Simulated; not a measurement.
GaH2Ph (C₆H₇Ga). The state is a singlet with charge 0. Geometry PBE-D4/def2-SVP, basis def2-TZVP.

```tsv
atom	x (Å)	y (Å)	z (Å)
C1	0.0474	-0.7703	0.0442
C2	-0.2393	0.0111	1.1898
C3	-0.3268	1.4092	1.1113
C4	-0.1285	2.0543	-0.1207
C5	0.1571	1.3003	-1.2709
C6	0.2433	-0.0976	-1.1864
Ga7	0.1713	-2.7248	0.1607
H8	-0.0533	-3.4257	1.5622
H9	0.4930	-3.5554	-1.1479
H10	-0.3974	-0.4825	2.1630
H11	-0.5504	2.0007	2.0128
H12	-0.1968	3.1515	-0.1847
H13	0.3126	1.8065	-2.2364
H14	0.4678	-0.6772	-2.0971
```

| run | HOMO (eV) | LUMO (eV) |
| --- | --- | --- |
| A | -7.35 | -1.75 |
| B | -6.58 | -2.34 |
| C | -6.41 | -2.54 |
| D | -7.14 | -1.99 |
| E | -6.54 | -2.47 |
| F | -6.94 | -2.06 |

B3LYP takes the VWN-RPA correlation. Another isomer (singlet) lies 1.08 eV lower at PBE0-D4/def2-TZVP; other spin states weren't run for this one.

Task: The runs used B3LYP, B97M-V, PBE, PBE0, r2SCAN, r2SCANh. Estimate which is which.

Result: A PBE0 (25 % exact exchange); B r2SCAN (0 % exact exchange); C PBE (0 % exact exchange); D B3LYP (20 % exact exchange); E B97M-V (0 % exact exchange); F r2SCANh (10 % exact exchange). Exact exchange lowers occupied and raises empty levels; among semilocal functionals meta-GGAs tend to open the gap a little, and such runs are hard to tell apart. The gap grows from 3.88 eV (PBE) to 5.60 eV (PBE0).

Run times: 6 timed runs behind this (inputs of 14 atoms) needed 3.4 to 9.5 s of wall time each (median 5.1 s), on 4 threads of Intel Xeon at 2.6 GHz. Of these: PBE-D4/def2-TZVP single point, 3.4 s; PBE0-D4/def2-TZVP single point, 5.5 s; B97M-V/def2-TZVP single point, 9.5 s. This isn't a like-for-like benchmark. The hosts were shared, so the times are rough. The program was a development build.
